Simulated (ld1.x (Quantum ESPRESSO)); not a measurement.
**Cutoff test, Ge, RRKJ**

germanium, norm-conserving RRKJ (Kleinman–Bylander form), made with ld1.x (Quantum ESPRESSO) 7.5 (BLYP, non-relativistic). Core [Ne] 3s2, reference 3p6 3d10 4s1.5 4p2.5. Waves: 3p (bound): rc 0.60 bohr; 3d (bound): rc 0.90 bohr; 4s (bound): rc 1.70 bohr. Local part: the s channel. Core correction: Bessel-smoothed model core, default radius (core density twice the valence density). rho0 = 0.001.

Occupied shells without a wave of their own: 4p. They enter only through the test configuration that unscreens the potential, and ld1.x also counts them in the model core charge.

The pseudo-atom Hamiltonian at the reference potential is diagonalised in spherical Bessel functions j_l(qr) that vanish at 20 bohr, with q² up to the cutoff. All-electron valence levels (Ry): 3p -8.4506, 4p -0.3048, 3d -2.2677, 4s -0.8668.

Question: How do the lowest levels (Ry) of each channel move with the cutoff, and are there ghosts?

Answer:

```csv
cutoff (Ry),p #1,p #2,p #3,d #1,d #2,s #1,s #2,f #1,Σ f·Δε (mRy)
8,-0.8464,-0.0080,0.0802,0.0470,0.1272,-0.8166,-0.0332,0.1013,69294.8
25,-3.9963,-0.1394,0.0319,0.0469,0.1269,-0.8620,-0.0368,0.1013,49998.4
50,-7.5771,-0.1816,0.0272,0.0466,0.1254,-0.8666,-0.0371,0.1013,28397.5
100,-8.1935,-0.1863,0.0267,-0.6854,0.0495,-0.8668,-0.0371,0.1013,17367.5
180,-8.3059,-0.1871,0.0266,-2.2414,0.0483,-0.8668,-0.0371,0.1013,1131.0
400,-8.4500,-0.1881,0.0265,-2.2678,0.0483,-0.8668,-0.0371,0.1013,0.0
```

Result: no extra level below or beside the all-electron valence levels (p, d, s, f tested); 10 mRy is reached at over 300 Ry and 1 mRy at over 300 Ry.

The potential misses its own reference levels by up to 1.6 eV, so it is not fit for use. ld1.x takes every shell without a wave as core, so the model core holds the 4p electrons as well and exchange and correlation see them twice. This cancels in the reference configuration, but the file is broken for other ones, and its errors say nothing about a proper core correction. Its largest configuration-test error is +6775 meV.

Time and hardware: the run behind this took 1.5 s on one thread (processor not recorded).
